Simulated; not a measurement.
Values are calculated unless marked as measured or tabulated.
Species: Np16+. Configuration: [Xe] 4f14 5d9.

Level of theory: scalar-relativistic Kohn-Sham, r2SCAN, spin-polarised, spherical densities, finite nucleus; open shells are filled with parallel spins first (spin-orbit coupling, left out, can overturn this in heavy ions); meta-GGA in the generalised Kohn-Sham scheme; Fermi nuclear charge, rms radius 5.7436 fm (a radial shooting solver on a logarithmic mesh with Libxc functionals).

Energy parts (Ry):
part                        energy
total                  -57356.2397
kinetic                 67695.4347
electron-nucleus      -143726.1913
Hartree                 19616.0881
exchange-correlation     -941.5712

Orbitals (lengths in bohr, moments of r in powers of bohr; r(max) is where P^2 peaks):
| orbital | occ. | eigenvalue (Ry) | r(max) |
|---|---|---|---|
| 1s down | 1 | -8779.643 | 0.007970 |
| 1s up | 1 | -8779.643 | 0.007970 |
| 2s up | 1 | -1668.773 | 0.04750 |
| 2s down | 1 | -1668.747 | 0.04750 |
| 2p up | 3 | -1385.566 | 0.04070 |
| 2p down | 3 | -1385.544 | 0.04070 |
| 3s up | 1 | -440.0489 | 0.1344 |
| 3s down | 1 | -440.0435 | 0.1344 |
| 3p up | 3 | -361.3473 | 0.1374 |
| 3p down | 3 | -361.3400 | 0.1374 |
| 3d up | 5 | -293.8684 | 0.1126 |
| 3d down | 5 | -293.8512 | 0.1126 |
| 4s up | 1 | -129.2780 | 0.2992 |
| 4s down | 1 | -129.2593 | 0.2992 |
| 4p up | 3 | -103.4456 | 0.3199 |
| 4p down | 3 | -103.4314 | 0.3199 |
| 4d up | 5 | -77.66340 | 0.3228 |
| 4d down | 5 | -77.64498 | 0.3229 |
| 4f up | 7 | -50.55907 | 0.2803 |
| 4f down | 7 | -50.53690 | 0.2803 |
| 5s up | 1 | -44.78408 | 0.6182 |
| 5s down | 1 | -44.68530 | 0.6176 |
| 5p up | 3 | -36.54282 | 0.6827 |
| 5p down | 3 | -36.42799 | 0.6822 |
| 5d up | 5 | -27.65723 | 0.7578 |
| 5d down | 4 | -27.53817 | 0.7576 |

The highest occupied level is 5d down at -374.68 eV. The spin density at the nucleus is -22.68 e/bohr^3 (1s -0.36, 2s -8.83, 3s 2.64, 4s 14.40, 5s -30.54).

Time and hardware: the run behind this took 0.24 s on one thread (processor not recorded).
